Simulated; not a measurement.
Ge13+, configuration [Ar] 3d1. All-electron calculation, Dirac Kohn-Sham, BLYP, spin-unpolarised, spherical densities, point nucleus; open shells fill j = l - 1/2 first. Program: a radial shooting solver on a logarithmic mesh with Libxc functionals.

Normalised radial functions P(r) = r R(r) (large component), r in bohr:

```
   r/bohr * 3d3/2 (the largest magnitude, 1.41, reaches the edge; | marks zero)
 0.002272 *
 0.002911 *
 0.003731 *
 0.004781 *
 0.006078 *
 0.007788 *
 0.009981 *
  0.01279 *
  0.01639 *
  0.02083 *
   0.0267 *
  0.03421 |*
  0.04384 |*
  0.05618 | *
  0.07142 |   *
  0.09153 |       *
   0.1173 |            *
   0.1503 |                   *
   0.1911 |                            *
   0.2448 |                                       *
   0.3138 |                                                 *
   0.4021 |                                                      *
   0.5152 |                                                    *
    0.655 |                                          *
   0.8394 |                           *
    1.076 |             *
    1.378 |    *
    1.766 |*
    2.245 *
    2.877 *
    3.687 *
```

3d3/2: eigenvalue -386.13 eV, 0 radial nodes, <r> = 0.523 bohr, 90 % of the charge inside 0.816 bohr.

Time and hardware: the calculation behind this took 0.13 s of wall time on one thread (processor not recorded).
